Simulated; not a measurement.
One change: `C[O][In]([SH])[O]C` becomes `C[O][Ga]([SH])[O]C`.

PBE0-D4/def2-TZVP geometries, multiplicity 1. Each molecule was computed in one conformer, which needn't be the lowest.

Elements past krypton have def2 core potentials. Scalar relativity is left out up to krypton.

| property | `C[O][In]([SH])[O]C` |
| --- | --- |
| HOMO energy (ωB97M-V/def2-TZVPP) / eV | -9.93 |
| HOMO energy (B3LYP/def2-TZVPP) / eV | -7.35 |
| HOMO–LUMO gap (B3LYP/def2-TZVPP) / eV | 5.28 |
| size of the dipole moment (ωB97M-V/def2-TZVPP) / D | 1.57 |
| HOMO energy (PBE/def2-TZVPP) / eV | -6.07 |
| HOMO–LUMO gap (ωB97M-V/def2-TZVPP) / eV | 10.06 |

Task: Give the same properties after the change, and the shifts. (Estimate.)

Result: The calculation gave: 
```tsv
property	`C[O][Ga]([SH])[O]C`	shift
HOMO energy (ωB97M-V/def2-TZVPP) / eV	-9.96	-0.03
HOMO energy (B3LYP/def2-TZVPP) / eV	-7.45	-0.10
HOMO–LUMO gap (B3LYP/def2-TZVPP) / eV	6.45	1.17
size of the dipole moment (ωB97M-V/def2-TZVPP) / D	0.46	-1.11
HOMO energy (PBE/def2-TZVPP) / eV	-6.27	-0.20
HOMO–LUMO gap (ωB97M-V/def2-TZVPP) / eV	11.12	1.06
```

With PBE0 the HOMO falls by 0.12 eV and the LUMO rises by 1.09 eV, so the gap widens by about 1.21 eV. PBE moves the HOMO by -0.20 eV and ωB97M-V by -0.03 eV. Dipoles are sizes alone; their direction can turn.

B3LYP here is the variant with VWN-RPA as its local correlation; programs differ in this.

Positive LUMOs are unbound, so they and the gaps depend on the basis.

Wall-clock times of runs on species here (13 atoms): PBE0-D4/def2-TZVPP single point (2 runs), 2.6 to 2.7 s each; wB97M-V/def2-TZVPP single point (2 runs), 3.4 to 6 s each; B97M-V/def2-TZVPP single point, 4.8 s; PBE0-D4/def2-TZVP relaxation (2 runs), 22 to 92 s each; PBE0-D4/def2-TZVP vibrational analysis, 2.4 min. They ran on one NVIDIA H100 GPU, with 2 threads of AMD EPYC 7R13. The hosts and some GPUs were shared, so the times are rough. The program was a development build.
